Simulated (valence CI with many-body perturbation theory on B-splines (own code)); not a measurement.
Questions on Pa40+

Method: valence CI with perturbative core correlation (CI+MBPT): five valence electrons over a frozen Dirac-Fock core [Kr] 4d10, a basis of 7 s, 7 p, 7 d, 7 f, 4 g, 2 h functions for each j, with the one-electron correlation potential Σ1, the two-electron term Σ2, the three-electron term Σ3, Breit, model QED; selected CI, second order for the rest, scaled by the run's own slope (own B-spline code, finite nucleus).

The last digits are not significant, and no measured levels were compared; by estimate large intervals hold to a few tenths of a per cent, small ones and those within an open d or f shell to about a per cent. Among the levels kept, up to 950 cm⁻¹ of a level comes from second order outside the variational space, and about a tenth of that is noise between levels of different J, which matters for small intervals. Only levels of the ground parity were solved; by the run's estimate the other parity begins above the list, which can be wrong where configurations are misplaced.

Levels are named by their leading jj configuration (3d3/2^4 stands for four electrons in 3d with j = 3/2), which in mixed levels can hold well under half, so a name can repeat and another be missing.

Rates and lifetimes use the calculated energies. Strong lines usually hold to 10 to 20 %, long lifetimes can be off by a factor of two.

**Question.** What is the ground level?

**Answer.** (4f5/2^5) J=5/2, composition 36 % 4f⁵ ⁴G° + 25 % 4f⁵ ⁶H° + 17 % 4f⁵ ²F°, g = 0.682.

**Question.** Name the longest-lived excited levels whose lifetime is computed, and their main decay.

**Answer.** (4f5/2^3 4f7/2^2) J=21/2 at 232700 cm⁻¹ lives 1.57 s, mostly by M1 to (4f5/2^3 4f7/2^2) J=19/2. The lifetime of (4f5/2^4 4f7/2) J=15/2 is too uncertain to give, and may be longer.

**Question.** What is the ionisation energy?

**Answer.** 1831.6 eV; NIST lists 1830 ± 90 eV (theoretical).

**Question.** How well does LS coupling describe the low levels?

**Answer.** Among the lowest 20 levels the leading LS term, summed over configurations, holds 33 % on average. For single configurations the figures are 33 % in LS and 78 % in jj coupling. Terms mix most in the J = 9/2 level at 149770 cm⁻¹, where the leading one holds 20 %.

The calculation behind this took 6 min (wall time) on one thread of Intel Xeon at 2.3 GHz. The host was shared, so the time is rough.
